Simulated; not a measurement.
Species: Hg3+. Configuration: [Kr] 4d10 4f14 5s1.5 5p6 5d9 6d0.5 (fractional occupations, a model configuration).

All-electron calculation, scalar-relativistic Kohn-Sham, SCAN, spin-polarised, spherical densities, finite nucleus; open shells are filled with parallel spins first (spin-orbit coupling, left out, can overturn this in heavy ions); meta-GGA in the generalised Kohn-Sham scheme; Fermi nuclear charge, rms radius 5.4648 fm. Program: a radial shooting solver on a logarithmic mesh with Libxc functionals.

Energy parts (eV):
total: -533776.94
kinetic: 598870.39
electron-nucleus: -1326392.32
Hartree: 203822.18
exchange-correlation: -10077.19

Orbitals (lengths in bohr, moments of r in powers of bohr):
orbital,occ.,eigenvalue (eV),<r^2>
1s up,1,-83278.60,0.0003809
1s down,1,-83278.44,0.0003809
2s up,1,-14823.10,0.005792
2s down,1,-14822.92,0.005792
2p up,3,-12786.77,0.004897
2p down,3,-12786.58,0.004897
3s up,1,-3562.029,0.03727
3s down,1,-3561.931,0.03727
3p up,3,-2970.336,0.03845
3p down,3,-2970.213,0.03845
3d up,5,-2345.890,0.03192
3d down,5,-2345.709,0.03192
4s up,1,-821.8882,0.1796
4s down,1,-821.6486,0.1796
4p up,3,-626.9940,0.2052
4p down,3,-626.7850,0.2052
4d up,5,-394.7072,0.2325
4d down,5,-394.4420,0.2323
4f up,7,-138.2024,0.2800
4f down,7,-137.8292,0.2789
5s up,1,-161.3597,0.9078
5s down,0.5,-159.3362,0.9031
5p up,3,-108.5376,1.188
5p down,3,-106.4258,1.190
5d up,5,-47.7474,2.078
5d down,4,-46.2465,2.115
6d up,0.5,-15.1417,17.12

The highest occupied level is 6d up at -15.142 eV. The electron density at the nucleus is 2.498e+06 e/bohr^3 (large components only). The density falls to 0.001 e/bohr^3 at r = 3.84 bohr. Spin moment in Bohr magnetons: 2. Summed over all electrons, <r^2> = 44.40 bohr^2, which gives a Langevin (diamagnetic) susceptibility term of -35.2 x 10^-6 cm^3/mol. The spin density at the nucleus is 865.8 e/bohr^3 (1s 2.2, 2s 0.4, 3s 2.1, 4s 6.5, 5s 854.6).

Run on one thread of a shared host, so times are rough (Arm Neoverse N1): 0.37 s of CPU time, 0.37 s wall, 12 iterations on 2297 mesh points.

Empty levels of this run are not shown, since the potential may be unsettled where no density lies.
